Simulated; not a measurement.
Results of a calculation; reference values are marked as such.
Dispersion coefficients C6 (hartree bohr^6) between ground-configuration atoms and ions, from the Casimir-Polder integral (3/pi) of alpha_A(iw) alpha_B(iw). Code: a radial shooting solver on a logarithmic mesh with Libxc functionals. Model: scalar-relativistic Kohn-Sham, LDA (Slater exchange, Perdew-Wang correlation), spin-unpolarised, spherical densities, finite nucleus; Fermi nuclear charge, rms radius of each element as measured or else 0.836 A^(1/3) + 0.57 fm. Response by self-consistent Sternheimer equations with the Hartree and adiabatic LDA kernel, the relativistic mass of each level held fixed and spin-orbit coupling left out. For heavy and open-shell atoms this level of theory can miss by tens of per cent.

| C6 | C+ | Bk | Sg | Ag | Ge+ | Zr | Re | Dy+ |
|---|---|---|---|---|---|---|---|---|
| C+ | 14.60 |  |  |  |  |  |  |  |
| Bk | 143.1 | 1791 |  |  |  |  |  |  |
| Sg | 106.3 | 1179 | 823.9 |  |  |  |  |  |
| Ag | 68.76 | 777.6 | 537.6 | 351.8 |  |  |  |  |
| Ge+ | 38.95 | 402.2 | 291.5 | 189.0 | 105.3 |  |  |  |
| Zr | 130.3 | 1637 | 1076 | 709.2 | 367.0 | 1499 |  |  |
| Re | 95.19 | 1061 | 739.6 | 482.5 | 261.4 | 969.3 | 664.5 |  |
| Dy+ | 78.24 | 952.1 | 635.0 | 418.2 | 218.3 | 868.9 | 570.5 | 508.1 |

Static polarisabilities (bohr^3): C+ ([He] 2s2 2p1) 6.029, Bk ([Rn] 5f9 7s2) 122.1, Sg ([Rn] 5f14 6d4 7s2) 64.43, Ag ([Kr] 4d10 5s1) 44.44, Ge+ ([Ar] 3d10 4s2 4p1) 18.43, Zr ([Kr] 4d2 5s2) 110.4, Re ([Xe] 4f14 5d5 6s2) 56.58, Dy+ ([Xe] 4f10 6s1) 62.52. The combination rule 2 Ca Cb / ((alpha_b/alpha_a) Ca + (alpha_a/alpha_b) Cb) gives 259.3 for Ge+-Re, against 261.4 from the integral.

Cost: 8 timed runs behind this took 0.53 to 4 s of wall time each (median 1 s), on one thread (processor not recorded).
